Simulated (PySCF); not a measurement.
Geometry (Å), X unknown:
```csv
atom,x,y,z
C1,2.12,0.13,-0.38
C2,0.93,0.01,0.15
C3,-0.27,-0.11,0.68
C4,-1.51,-0.24,-0.13
X5,-2.71,1.29,0.15
H6,2.73,-0.74,-0.62
H7,2.54,1.12,-0.60
H8,-0.37,-0.12,1.77
H9,-1.30,-0.27,-1.20
H10,-2.10,-1.11,0.16
```

Total charge 0, multiplicity 1, PBE0-D3(BJ)/def2-SVP geometry.

GIAO shieldings of the other atoms, PBE0, dyall-v2z on X and pcJ-1 elsewhere, two-component X2C with screened spin–orbit coupling, gas phase (PySCF).

| atoms | spin-free (ppm) | with spin–orbit (ppm) |
| --- | --- | --- |
| C1 | 102.8 | 104.0 |
| C2 | -41.7 | -40.6 |
| C3 | 87.1 | 88.9 |
| C4 | 141.0 | 155.5 |
| H6/H7 | 26.22 | 26.19 |
| H8 | 25.85 | 25.79 |
| H9/H10 | 27.52 | 27.54 |

The difference holds spin–orbit coupling.

What is X, and roughly what is its own shielding with spin–orbit coupling?

Answers

X is bromine (Br); σ = 2539 ppm at X5. The compound is `C=C=CCBr`, C4H5Br.

Of two timed runs behind this (PBE0/pcJ-1 Br:dyall-v2z NMR shielding; inputs of 10 atoms), the shorter needed 43 s of wall time and the longer 1.9 min, on one thread of Arm Neoverse V2. The hosts were shared with other jobs, which can slow a run.
